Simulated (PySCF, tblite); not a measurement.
C2H4Cl4Ge.
Atom-mapped SMILES: `[Cl:1][CH2:2][C:3]([Cl:4])([Cl:5])[GeH2:6][Cl:7]` (hydrogens: H8, H9 on C2; H10, H11 on Ge6)

Cartesian coordinates in Å at the GFN2-xTB level; atoms count from 1:
```
atom  x, y, z in Å
Cl1    0.644    1.770    1.145
C2     1.303    0.669   -0.070
C3     0.462   -0.578   -0.029
Cl4    0.794   -1.544   -1.482
Cl5    0.880   -1.543    1.400
Ge6   -1.530   -0.244    0.081
Cl7   -2.005    1.196   -1.365
H8     2.354    0.485    0.157
H9     1.205    1.156   -1.041
H10   -2.172   -1.558   -0.286
H11   -1.929    0.195    1.465
```

Jobs on this species (11 atoms, 116 electrons) with PySCF (density fitting) and tblite. Hardware of each: one thread of an Arm Neoverse N1, on a shared host. Times come from a shared host and carry two figures at best.

| level and settings | work | basis functions | SCF cycles | wall time |
| --- | --- | --- | --- | --- |
| CAM-B3LYP/def2-SVPD | 8 singlets by full TDDFT, 3 Tamm–Dancoff triplets, polarisability | 218 | ? | ? |
| GFN2-xTB | Hessian by finite differences | – | – | – |
| PBE0/pcSseg-1 | shieldings, charges and field gradients, density and orbital grids written | 191 | ? | ? |
| GFN2-xTB | L-BFGS relaxation | – | – | – |

Task: Fill in the missing figures.

Result: 
- CAM-B3LYP/def2-SVPD; 8 singlets by full TDDFT, 3 Tamm–Dancoff triplets, polarisability: 1.9 min, 11 SCF cycles
- PBE0/pcSseg-1; shieldings, charges and field gradients, density and orbital grids written: 72 s, 11 SCF cycles
